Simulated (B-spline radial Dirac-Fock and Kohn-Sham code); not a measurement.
Level of theory: Dirac-Fock orbitals of the configuration average with a finite nucleus; an atomic code on a B-spline grid.

Q: This computed X-ray form factor belongs to an atom or ion in its tabulated ground configuration. Which?

| sin θ/λ (Å⁻¹) | f₀ |
| --- | --- |
| 0.06 | 13.998 |
| 0.1 | 13.994 |
| 0.19 | 13.978 |
| 0.74 | 13.675 |
| 1.17 | 13.215 |
| 1.84 | 12.211 |
| 2.31 | 11.384 |
| 4.56 | 7.738 |
| 5.71 | 6.511 |

A: Rf⁹⁰⁺, with 14 electrons in [Ne] 3s2 3p2. f₀ tends to the number of electrons as s goes to zero, which the first rows give only roughly, and the rate of fall reflects the nuclear charge, 104.

Q: This computed X-ray form factor belongs to an atom or ion in its tabulated ground configuration. Which?

```tsv
sin θ/λ (Å⁻¹)	f₀
0.05	47.957
0.15	47.612
0.2	47.313
0.35	45.944
0.5	43.947
0.7	40.545
0.9	36.648
1	34.633
2.5	15.683
```

A: Bk⁴⁹⁺, with 48 electrons in [Kr] 4d10 4f2. f₀ tends to the number of electrons as s goes to zero, which the first rows give only roughly, and the rate of fall reflects the nuclear charge, 97.

Q: This computed X-ray form factor belongs to an atom or ion in its tabulated ground configuration. Which?

| sin θ/λ (Å⁻¹) | f₀ |
| --- | --- |
| 0.15 | 17.752 |
| 0.25 | 17.325 |
| 0.3 | 17.041 |
| 0.35 | 16.715 |
| 0.4 | 16.351 |
| 0.45 | 15.956 |
| 0.9 | 11.763 |
| 1 | 10.874 |
| 4 | 2.683 |

A: Mo²⁴⁺, with 18 electrons in [Ne] 3s2 3p6. f₀ tends to the number of electrons as s goes to zero, which the first rows give only roughly, and the rate of fall reflects the nuclear charge, 42.
